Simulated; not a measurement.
Results of a calculation; reference values are marked as such.
Fr+, 86 electrons, occupied as [Rn].

Level of theory: scalar-relativistic Kohn-Sham, RPBE, spin-polarised, spherical densities, point nucleus (a radial shooting solver on a logarithmic mesh with Libxc functionals).

Energy parts (Ry):
| part | energy |
|---|---|
| total | -48518.1994 |
| kinetic | 55910.2781 |
| electron-nucleus | -121888.5547 |
| Hartree | 18316.9093 |
| exchange-correlation | -856.8322 |

Orbitals (lengths in bohr, moments of r in powers of bohr; <r^-3> diverges for s and p1/2):
orbital  occ.  eigenvalue (Ry)  <r^-3>      <r>      <r^2>
1s          2        -7454.875       -  0.01479  0.0003050
2s          2        -1364.089       -  0.06218   0.004593
2p          6        -1152.477   37610  0.05719   0.004006
3s          2        -336.7759       -   0.1604    0.02945
3p          6        -277.1668    8928   0.1635    0.03102
3d         10        -221.1546    1039   0.1484    0.02575
4s          2        -81.78125       -   0.3500     0.1382
4p          6        -62.28125    2272   0.3751     0.1597
4d         10        -41.20732   237.7   0.3913     0.1764
4f         14        -18.33199   51.09   0.3971     0.1863
5s          2        -16.68726       -   0.7498     0.6285
5p          6        -10.93779   484.5   0.8475     0.8069
5d         10         -4.62202   38.26    1.034      1.221
6s          2         -2.47518       -    1.761      3.475
6p          6         -1.27675   61.23    2.236      5.659

The highest occupied level is 6p at -17.371 eV. The density falls to 0.001 e/bohr^3 at r = 4.21 bohr. For comparison, the ionisation energy in NIST's Atomic Spectra Database is 22 eV (semi-empirical). In exact Kohn-Sham theory the highest level is minus the ionisation energy, but local and semilocal functionals leave it too shallow, through self-interaction and a potential that decays too fast; potentials with the right tail come closer. Summed over all electrons, <r^2> = 65.35 bohr^2, which gives a Langevin (diamagnetic) susceptibility term of -51.8 x 10^-6 cm^3/mol.

Beside tabulated values, note that scalar-relativistic runs lack spin-orbit coupling.

The run behind this took 0.44 s (wall time) on one thread (processor not recorded).
